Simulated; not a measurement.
Cl4MoO, charge -1, doublet, geometry from GFN2-xTB (such geometries of metal compounds can be far from the true shape) (the multiplicity is a formal guess) (all electrons, no relativity) (a gas-phase anion, which may not be bound at this level); B3LYP/3-21G.

Starting point, a job that works:

The input:
Input:
```yaml
crystal:
  periodic: [false, false, false]
  atoms:
    - {symbol: Mo, position_ang: [0.18481073, -0.20270312, 0.16350579]}
    - {symbol: O, position_ang: [1.13513898, -1.24503705, 1.00428040]}
    - {symbol: Cl, position_ang: [-1.22859589, -1.44997129, -1.24480088]}
    - {symbol: Cl, position_ang: [0.73320875, 1.99331915, 0.80652187]}
    - {symbol: Cl, position_ang: [1.28485643, 0.36301879, -1.83813904]}
    - {symbol: Cl, position_ang: [-1.78024356, 0.18032907, 1.39986003]}
basis:
  gaussian:
    orbitals: 3-21G.json
hamiltonian:
  xc: b3lyp
total_charge: -1
magnetization: {spin_polarized: true, initial_magnetization: 1}
```
The basis file holds 3-21G in the JSON format of the Basis Set Exchange.

It converges to -5866.20248 Eh.

Edit:
Input:
```diff
 hamiltonian:
-  xc: b3lyp
+  xc: b3yp
 total_charge: -1
```

### Question
What happens when this is run?

### Answer
The functional is misspelt as b3yp. The program stops before any SCF cycle: `Error: YAML parse error: error: line 14 column 7: hamiltonian.xc: unknown variant 'b3yp', expected one of 'lda', 'lda-pw', 'pw92', 'pbe', 'pbesol', 'rpbe', 'revpbe', 'blyp', 'pbe0', 'revpbe0', 'b3lyp', 'b3lyp5', 'hse06', 'wpbeh', 'hiss', 'lc_wpbe', 'cam_b3lyp'`.

Edit:
```diff
   xc: b3lyp
-total_charge: -1
 magnetization: {spin_polarized: true, initial_magnetization: 1}
```

### Question
What happens when this is run?

### Answer
total_charge was left out, so the charge is taken as 0. The program stops before any SCF cycle: `Error: a molecule whose nuclei and cores have a total charge of 118 cannot have a net charge of 0 together with 1 unpaired electrons`.

Edit:
```diff
   xc: b3lyp
-total_charge: -1
+total_charge: -1.5
 magnetization: {spin_polarized: true, initial_magnetization: 1}
```

### Question
What does the program do after this edit?

### Answer
The charge isn't a whole number. The program stops before any SCF cycle: `Error: invalid value for 'total_charge': a molecule in open space takes a whole number`.

Edit:
```diff
 crystal:
-  periodic: [false, false, false]
   atoms:
```

### Question
Predict the outcome of the edited job.

### Answer
periodic was left out. The program stops before any SCF cycle: `Error: YAML parse error: error: line 2 column 3: crystal: missing field 'lattice' (a structure is typed as 'lattice' and 'atoms', a molecule's as 'atoms' in Å alone, or read from a run's directory, 'checkpoint')`.
